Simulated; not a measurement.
Isoelectronic series with 10 electrons, each ion in its NIST ground configuration. All-electron calculation, Dirac Kohn-Sham, LDA (Slater exchange, Perdew-Wang correlation), spin-unpolarised, spherical densities, finite nucleus; Fermi nuclear charge, rms radius of each element as measured or else 0.836 A^(1/3) + 0.57 fm. Program: a radial shooting solver on a logarithmic mesh with Libxc functionals. Total energies (hartree) and orbital eigenvalues (hartree) (* marks an orbital that is empty in some or all of the ions):

ion    configuration  E (hartree)     3s1/2*      2p3/2      2p1/2
Th80+           [Ne]  -17249.4702  -426.4783  -878.4987  -1008.881
Pa81+           [Ne]  -17700.0307  -438.4134  -900.2607  -1037.922
U82+            [Ne]  -18158.0471  -450.5663  -922.3078  -1067.600
Np83+           [Ne]  -18625.8169  -462.9849  -944.6378  -1097.946
Pu84+           [Ne]  -19101.1407  -475.6261  -967.2551  -1128.964
Am85+           [Ne]  -19586.1332  -488.5347  -990.1578  -1160.687
Cm86+           [Ne]  -20080.9694  -501.7162  -1013.347  -1193.136
Bk87+           [Ne]  -20584.7702  -515.1541  -1036.825  -1226.326
Cf88+           [Ne]  -21098.0737  -528.8613  -1060.592  -1260.285
Es89+           [Ne]  -21621.4787  -542.8521  -1084.650  -1295.039
Fm90+           [Ne]  -22154.8571  -557.1255  -1108.998  -1330.612
Md91+           [Ne]  -22698.9680  -571.6997  -1133.639  -1367.039
No92+           [Ne]  -23253.8801  -586.5780  -1158.572  -1404.347

Timing: 13 timed runs behind this took 0.04 to 0.05 s of wall time each (median 0.04 s), on one thread (processor not recorded).
